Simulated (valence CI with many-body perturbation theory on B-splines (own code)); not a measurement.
# E1 transitions of Og86+

Computed by relativistic CI+MBPT: four valence electrons over a frozen Dirac-Fock core [Ar] 3d10, radial functions for each j: 11 s, 11 p, 10 d, 8 f, 5 g, 2 h, with the one-electron correlation potential Σ1, the two-electron term Σ2, the three-electron term Σ3, Breit, model QED; selected CI, second order for the rest, scaled by the run's own slope (own B-spline code, finite nucleus).

The last digits are not significant, and no measured levels were compared; by estimate large intervals hold to a few tenths of a per cent, small ones and those within an open d or f shell to about a per cent. Among the levels kept, up to 260 cm⁻¹ of a level comes from second order outside the variational space, and about a tenth of that is noise between levels of different J, which matters for small intervals. The list stops below the first excitations out of the core. The start configuration was taken from a lighter ion of the sequence.

Lines 51 to 100 of 528 in falling wavelength, among levels below 28030 × 10³ cm⁻¹, chosen from the strongest by gf and those to the six lowest levels. Wavelengths and rates use the calculated energies. Electric multipoles are in the length gauge with retardation, E1 and E2 with the static RPA response of the core. Weak lines are less certain than strong ones. Lines between different terms over intervals too small for the method are left out, as are lines whose strength nearly cancels. The highest levels of a list are the least certain.

Levels are named by their leading jj configuration (3d3/2^4 stands for four electrons in 3d with j = 3/2), which in mixed levels can hold well under half, so a name can repeat and another be missing. Letters in brackets count levels of one name in rising energy.

| λ vac (Å) | Upper | Lower | A (s⁻¹) | log gf | Branch % |
| --- | --- | --- | --- | --- | --- |
| 56.71 | (4p1/2^2 4p3/2^2) J=2 | (4s 4p1/2 4p3/2^2) J=1 [b] | 1.45e+10 | -1.46 | 0.0 |
| 56.69 | (4s 4p1/2 4p3/2 4d5/2) J=3 [b] | (4s^2 4p3/2 4d5/2) J=2 | 4.20e+10 | -0.85 | 0.3 |
| 56.67 | (4s 4p1/2 4p3/2 4d3/2) J=1 [c] | (4s^2 4p3/2 4d3/2) J=1 | 5.94e+10 | -1.07 | 0.1 |
| 56.65 | (4s 4p1/2 4p3/2 4d3/2) J=1 [b] | (4s^2 4p3/2 4d3/2) J=2 | 1.69e+10 | -1.61 | 0.0 |
| 56.62 | (4s 4p1/2 4p3/2 4d3/2) J=1 [c] | (4s^2 4p3/2 4d3/2) J=0 | 4.16e+08 | -3.22 | 0.0 |
| 56.56 | (4s 4p1/2 4p3/2 4d3/2) J=2 [c] | (4s^2 4p3/2 4d3/2) J=3 | 9.35e+09 | -1.65 | 0.0 |
| 56.33 | (4s 4p1/2^2 4d5/2) J=3 | (4s^2 4p1/2 4d5/2) J=2 | 5.99e+10 | -0.70 | 2.1 |
| 56.22 | (4p1/2^2 4p3/2 4d3/2) J=0 | (4s 4p1/2 4p3/2 4d3/2) J=1 [c] | 3.65e+09 | -2.76 | 0.0 |
| 56.21 | (4s 4p1/2 4p3/2 4d3/2) J=3 [c] | (4s^2 4p3/2 4d3/2) J=3 | 6.33e+10 | -0.68 | 0.1 |
| 56.21 | (4s 4p1/2^2 4f7/2) J=4 | (4s^2 4p1/2 4f7/2) J=4 | 4.95e+10 | -0.68 | 5.4 |
| 56.16 | (4p1/2^2 4p3/2 4d3/2) J=2 | (4s 4p1/2 4p3/2 4d3/2) J=3 [b] | 3.77e+10 | -1.05 | 0.2 |
| 55.99 | (4s 4p1/2 4p3/2 4d5/2) J=1 [a] | (4s^2 4p3/2 4d5/2) J=2 | 3.80e+10 | -1.27 | 0.9 |
| 55.91 | (4s 4p1/2^2 4f7/2) J=4 | (4s^2 4p1/2 4f7/2) J=3 | 8.70e+10 | -0.44 | 9.5 |
| 55.89 | (4p1/2^2 4p3/2^2) J=2 | (4s 4p1/2 4p3/2^2) J=2 [b] | 4.51e+10 | -0.98 | 0.1 |
| 55.88 | (4s 4p1/2 4p3/2 4d5/2) J=1 [c] | (4s^2 4p3/2 4d5/2) J=1 | 6.02e+10 | -1.07 | 0.3 |
| 55.84 | (4s 4p1/2 4p3/2 4d5/2) J=0 | (4s^2 4p3/2 4d5/2) J=1 | 6.12e+10 | -1.54 | 0.9 |
| 55.81 | (4s 4p1/2 4p3/2 4d3/2) J=2 [c] | (4s^2 4p3/2 4d3/2) J=2 | 1.31e+10 | -1.51 | 0.0 |
| 55.80 | (4p1/2^2 4p3/2^2) J=2 | (4s 4p1/2 4p3/2^2) J=1 [a] | 2.06e+10 | -1.32 | 0.0 |
| 55.78 | (4s 4p1/2^2 4p3/2) J=2 | (4s^2 4p1/2 4p3/2) J=1 | 5.00e+10 | -0.93 | 52.5 |
| 55.75 | (4s 4p1/2 4p3/2 4d5/2) J=3 [a] | (4s^2 4p3/2 4d5/2) J=4 | 7.25e+09 | -1.63 | 0.2 |
| 55.53 | (4s 4p1/2 4p3/2 4d3/2) J=1 [c] | (4s^2 4p3/2 4d3/2) J=2 | 1.50e+09 | -2.68 | 0.0 |
| 55.43 | (4s 4p1/2 4p3/2^2) J=1 [a] | (4s^2 4p3/2^2) J=0 | 3.45e+10 | -1.32 | 0.1 |
| 55.27 | (4s 4p1/2 4p3/2 4d5/2) J=2 [c] | (4s^2 4p3/2 4d5/2) J=1 | 6.12e+10 | -0.85 | 0.1 |
| 55.15 | (4s 4p1/2^2 4d3/2) J=1 | (4s^2 4p1/2 4d3/2) J=2 | 9.76e+10 | -0.87 | 46.7 |
| 55.12 | (4p1/2^2 4p3/2 4d3/2) J=0 | (4s 4p1/2 4p3/2 4d3/2) J=1 [b] | 1.45e+11 | -1.18 | 0.5 |
| 55.09 | (4p1/2^2 4p3/2 4d3/2) J=2 | (4s 4p1/2 4p3/2 4d3/2) J=2 [b] | 5.34e+10 | -0.92 | 0.2 |
| 54.97 | (4p1/2^2 4p3/2 4d3/2) J=1 | (4s 4p1/2 4p3/2 4d3/2) J=1 [c] | 7.64e+10 | -0.98 | 0.2 |
| 54.97 | (4s 4p1/2^2 4f5/2) J=2 | (4s^2 4p1/2 4f5/2) J=3 | 1.01e+11 | -0.64 | 4.0 |
| 54.91 | (4s 4p1/2 4p3/2 4d5/2) J=2 [b] | (4s^2 4p3/2 4d5/2) J=2 | 5.33e+10 | -0.92 | 0.4 |
| 54.76 | (4p1/2^2 4p3/2 4d3/2) J=3 | (4s 4p1/2 4p3/2 4d3/2) J=3 [c] | 7.95e+10 | -0.60 | 0.2 |
| 54.71 | (4p1/2^2 4p3/2 4d3/2) J=1 | (4s 4p1/2 4p3/2 4d3/2) J=2 [c] | 6.30e+10 | -1.07 | 0.2 |
| 54.56 | (4s 4p1/2 4p3/2^2) J=1 [b] | (4s^2 4p3/2^2) J=0 | 3.25e+10 | -1.36 | 0.0 |
| 54.44 | (4p1/2^2 4p3/2 4d3/2) J=3 | (4s 4p1/2 4p3/2 4d3/2) J=2 [c] | 9.44e+09 | -1.53 | 0.0 |
| 54.21 | (4s 4p1/2^2 4f7/2) J=3 | (4s^2 4p1/2 4f7/2) J=4 | 1.01e+11 | -0.51 | 9.8 |
| 54.19 | (4s 4p1/2 4p3/2 4d5/2) J=2 [d] | (4s^2 4p3/2 4d5/2) J=1 | 2.38e+09 | -2.28 | 0.0 |
| 54.05 | (4s 4p1/2^2 4f5/2) J=3 | (4s^2 4p1/2 4f5/2) J=3 | 6.07e+10 | -0.73 | 2.7 |
| 53.93 | (4s 4p1/2^2 4f7/2) J=3 | (4s^2 4p1/2 4f7/2) J=3 | 3.05e+10 | -1.03 | 3.0 |
| 53.91 | (4p1/2^2 4p3/2 4d3/2) J=1 | (4s 4p1/2 4p3/2 4d3/2) J=1 [b] | 6.64e+08 | -3.06 | 0.0 |
| 53.86 | (4s 4p1/2 4p3/2 4d5/2) J=3 [b] | (4s^2 4p3/2 4d5/2) J=4 | 4.84e+09 | -1.83 | 0.0 |
| 53.75 | (4s 4p1/2 4p3/2 4d5/2) J=3 [c] | (4s^2 4p3/2 4d5/2) J=2 | 1.11e+09 | -2.47 | 0.0 |
| 53.53 | (4s 4p1/2 4p3/2 4d5/2) J=2 [c] | (4s^2 4p3/2 4d5/2) J=3 | 6.70e+09 | -1.84 | 0.0 |
| 53.33 | (4s 4p1/2^2 4d5/2) J=2 | (4s^2 4p1/2 4d5/2) J=3 | 1.07e+11 | -0.64 | 3.4 |
| 53.18 | (4s 4p1/2^2 4d3/2) J=2 | (4s^2 4p1/2 4d3/2) J=2 | 7.25e+10 | -0.81 | 30.5 |
| 53.16 | (4s 4p1/2 4p3/2 4d5/2) J=3 [d] | (4s^2 4p3/2 4d5/2) J=3 | 6.20e+10 | -0.74 | 0.1 |
| 53.03 | (4p1/2^2 4p3/2 4d3/2) J=3 | (4s 4p1/2 4p3/2 4d3/2) J=3 [b] | 2.89e+09 | -2.07 | 0.0 |
| 52.76 | (4s 4p1/2 4p3/2 4d5/2) J=4 [b] | (4s^2 4p3/2 4d5/2) J=4 | 4.23e+10 | -0.80 | 0.3 |
| 52.75 | (4p1/2^2 4p3/2^2) J=0 | (4s 4p1/2 4p3/2^2) J=1 [b] | 1.25e+11 | -1.28 | 0.2 |
| 52.68 | (4s 4p1/2^2 4d5/2) J=2 | (4s^2 4p1/2 4d5/2) J=2 | 3.03e+10 | -1.20 | 1.0 |
| 52.51 | (4s 4p1/2 4p3/2 4d5/2) J=2 [d] | (4s^2 4p3/2 4d5/2) J=3 | 8.13e+10 | -0.77 | 0.2 |
| 52.34 | (4s 4p1/2 4p3/2 4d5/2) J=1 [b] | (4s^2 4p3/2 4d5/2) J=2 | 3.45e+10 | -1.37 | 0.1 |

Task: How does gf follow from A for the line at 55.84 Å?

Result: gf = 1.4992 × (2J+1)_upper × A / σ², with σ = 1790730 cm⁻¹ and 2J+1 = 1: gf = 0.0286.

Timing: the calculation behind this took 67 s of wall time on one thread of AMD EPYC 9R45 (Zen 5). The host was shared with other jobs.
